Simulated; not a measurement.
La IV, 54 electrons, occupied as [Xe]. Method: scalar-relativistic Kohn-Sham, r2SCAN, spin-polarised, spherical densities, finite nucleus; meta-GGA in the generalised Kohn-Sham scheme; Fermi nuclear charge, rms radius 4.855 fm; computed with a radial shooting solver on a logarithmic mesh with Libxc functionals.

Unscreened Slater integrals over Kohn-Sham orbitals (hartree). They are taken over the spin-up orbitals.

integral      value
F0(5p,5p)   0.51237
F2(5p,5p)   0.27882
F0(5p,5s)   0.54225
G1(5p,5s)   0.36696
F0(5p,4d)   0.63595
F2(5p,4d)   0.18595
G1(5p,4d)  0.053769
G3(5p,4d)  0.052193
F0(5s,5s)   0.58011
F0(5s,4d)   0.70682
G2(5s,4d)  0.079478
F0(4d,4d)    1.1739
F2(4d,4d)   0.59871
F4(4d,4d)   0.40047

Run time: the calculation behind this took 0.2 s of wall time on one thread (processor not recorded).
